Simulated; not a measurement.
The gradient vanishes at this geometry of ZrCl3 (point group D3h).

```xyz
4

Zr     0.0008     0.0014     0.0008
Cl     2.1672    -0.4964    -0.7160
Cl    -0.7994    -0.8882     2.0064
Cl    -1.3685     1.3833    -1.2912
```
Charge 0, spin multiplicity 2.

Q: A frequency calculation with PBE/def2-TZVP with def2 ECPs, unrestricted follows. What does it show?

A: Minimum. Harmonic wavenumbers (cm⁻¹): 51, 87, 88, 353, 416, 416. At this point <S²> = 0.75. Spin–orbit coupling is left out, which matters for heavy atoms. The multiplicity was held at 2; other spin states were not compared, and one may lie lower.
